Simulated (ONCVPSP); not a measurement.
# Th: one change to an ONCV potential, before and after

thorium (Th), optimised norm-conserving Vanderbilt (ONCV), made with ONCVPSP 4.0.1 (PBE, scalar-relativistic). Core [Xe] 4f14 5d10, reference 6s2 6p6 6d2 7s1.5 (charge +0.5). Waves: 6s+7s: rc 2.20 bohr, ncon 4, nbas 7, qcut 4.2 1/bohr, 3 projectors, debl 2.2 Ha; 6p: rc 2.85 bohr, ncon 3, nbas 7, qcut 6.1 1/bohr, 2 projectors, debl 1.9 Ha; 6d: rc 2.85 bohr, ncon 4, nbas 8, qcut 3.8 1/bohr, 2 projectors, debl 3.4 Ha; f scattering state at 0.02 Ha: rc 2.30 bohr, ncon 3, nbas 7, qcut 5.4 1/bohr, 3 projectors, debl 4 Ha. Local part: polynomial inside 1.60 bohr (lpopt 3, dvloc0 6 Ha). Core correction: Teter function, fcfact 2.5, rcfact 1.45.

In the f channel the program set the typed energies aside and used -0.245, 3.755, 7.755 Ha.

Change: s: rc 1.82.

Cutoffs: the cutoffs (Ha) at which the residual kinetic energy of the hardest occupied pseudo-wave falls to 1 and 0.1 mHa per electron; they do not see the model core or the augmentation charge, which bear on the density cutoff. Errors are all-electron minus pseudo energies relative to the spin-unpolarised reference configuration.

What does the change do?

The potential gets harder (10 Ha and 24 Ha → 30 Ha and 38 Ha); the bound ghost in s disappears; of the 4 tests that both files solve, the error grows in 0 and shrinks in 1 by more than 15 % and 0.3 meV (median size 1.6 → 1.4 meV). A smaller radius makes the pseudo-wave follow the all-electron one further in, where it bends more sharply, so more plane waves are needed.

| quantity | base | changed |
| --- | --- | --- |
| cutoff, loose | 10 Ha | 30 Ha |
| cutoff, tight | 24 Ha | 38 Ha |
| loose cutoff by channel | s 9.3 Ha, p 10 Ha, d 4.4 Ha | s 30 Ha, p 10 Ha, d 4.4 Ha |
| bound ghosts | s | none |
| GHOST(+) flags under 300 eV | none | s at 227.2 eV |
| error for 6s2 6p6 6d2 7s2, meV [ΔE -2.81 eV] | +0.6 | +0.7 |
| error for 6s2 6p6 6d2 7s1, meV [ΔE 4.07 eV] | -1.8 | -1.6 |
| error for 6s2 6p6 6d2 7s0, meV [ΔE 16.26 eV] | -12 | -8.9 |
| error for 6s2 6p6 6d2.5 7s1.5, meV [ΔE -2.13 eV] | -1.3 | -1.2 |
| p: phases at 2.89 bohr within 0.05 rad from the reference energy up to (Ha; the scan ends near 5) | 3.7 | 3.7 |
| d: phases at 2.89 bohr within 0.05 rad from the reference energy up to (Ha; the scan ends near 5) | 1.6 | 1.6 |
| f: phases at 2.34 bohr within 0.05 rad from the reference energy up to (Ha; the scan ends near 5) | to the end of the scan | to the end of the scan |
| rms error of d²Exc/dni dnj with the model core, mHa | 0.43 | 0.58 |

Base: The cutoffs count occupied waves only; projector 2 of the f channel, the hardest unoccupied one, needs 70 Ha at the loose tolerance. A true bound ghost makes a file unfit for plane-wave use even where its test errors are small: the radial tests pick states by their node count and pass the ghost by.

Time and hardware: of two timed runs behind this, the shorter needed 7.4 s of wall time and the longer 7.7 s, on one thread (processor not recorded).
